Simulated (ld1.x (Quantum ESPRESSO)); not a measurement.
thorium (Th): TM semilocal pseudisation with revPBE, scalar-relativistic reference atom.

Th (Z = 90), norm-conserving Troullier–Martins (semilocal form), made with ld1.x (Quantum ESPRESSO) 7.5 (revPBE, scalar-relativistic). Core [Xe] 4f14 5d10 6s2, reference 5f0 6p6 6d2 7s1.5 7p0 (charge +0.5). Waves: 6p (bound): rc 2.90 bohr; 6d (bound): rc 3.05 bohr; 5f (bound, empty): rc 1.65 bohr; 7s (bound): rc 3.50 bohr. Local part: the s channel. Core correction: none.

All-electron outer shells of the reference configuration (revPBE, scalar-relativistic, ld1.x):

```json
{"shell": "5d", "level (eV)": "-93.75", "outermost node (bohr)": "0.44", "outermost maximum (bohr)": "0.83"}
{"shell": "6s", "level (eV)": "-48.71", "outermost node (bohr)": "0.81", "outermost maximum (bohr)": "1.42"}
{"shell": "6p", "level (eV)": "-26.18", "outermost node (bohr)": "0.93", "outermost maximum (bohr)": "1.67"}
{"shell": "7s", "level (eV)": "-6.80", "outermost node (bohr)": "1.82", "outermost maximum (bohr)": "3.45"}
{"shell": "5f", "level (eV)": "-6.63", "outermost node (bohr)": "0.46", "outermost maximum (bohr)": "1.15"}
{"shell": "6d", "level (eV)": "-5.73", "outermost node (bohr)": "1.12", "outermost maximum (bohr)": "2.40"}
{"shell": "7p", "level (eV)": "-3.24", "outermost node (bohr)": "2.26", "outermost maximum (bohr)": "4.60"}
```

What the tests gave:

```
Cutoffs needed           : 15 Ry and 18 Ry (the cutoffs (Ry, on a coarse ladder) from which the occupation-weighted sum of valence levels, in a spherical-Bessel basis at the reference potential, stays within 10 and 1 mRy of its value at 400 Ry) The cutoffs count occupied waves only; the empty 5f level needs 80 Ry at the loose tolerance.
Ghost test               : no extra level below or beside the all-electron valence levels (p, d, f, s tested); the semilocal form is local in each channel, so this says nothing of the separable form that plane-wave codes build from it (spherical-Bessel basis up to 400 Ry, 20 bohr box)
Largest excitation error : +49 meV (all-electron minus pseudo) for 5f0 6p6 6d1 7s0 7p0, out of 7 test configurations
```

Generation and tests took about 4.9 s on one core of a shared server CPU.
